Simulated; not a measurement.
System: BaF$_{2}$, charge 1, doublet. BaF2+ (parent SMILES [F][Ba][F], doublet).
B3LYP-D3(BJ)/def2-TZVP minimum from the program:
```
Ba
F 1 2.2309
F 1 2.2309 2 180.00
```
Charge +1, spin multiplicity 2.

Total energies in def2-SVP, 15 correlated electrons, 6 frozen orbitals. Radicals and triplets start from unrestricted determinants; spin-orbit coupling is neglected. Cores are frozen in correlated methods (noble-gas shells, and filled d and f shells in the p block). Past Kr the def2 sets carry scalar-relativistic core potentials. The UHF reference of BaF2+ (parent SMILES [F][Ba][F], doublet) is spin-contaminated (<S^2> up to 0.07 over the pure value in the sets run). The determinant of BaF2+ (parent SMILES [F][Ba][F], doublet) is a saddle point of the SCF energy; a lower one exists, which strains HF and MP2. The spin of BaF2+ (parent SMILES [F][Ba][F], doublet) was assumed, and of the determinants compared, the one used gives the lowest CCSD(T) energy, though not the lowest HF energy (another reaches -223.59342 Eh).

```csv
method,program,energy (Eh),minus CCSDT(Q) (mEh)
HF,unnamed code,-223.57225,407.03
MP2,unnamed code,-223.96058,18.69
CCSD,unnamed code,-223.96915,10.13
CCSD(T),unnamed code,-223.97642,2.85
CCSDT(Q),unnamed code,-223.97927,0.00
```

Rough core times of the program's runs on a shared machine: CCSD(T) 20 s, CCSDT(Q) 4 min.
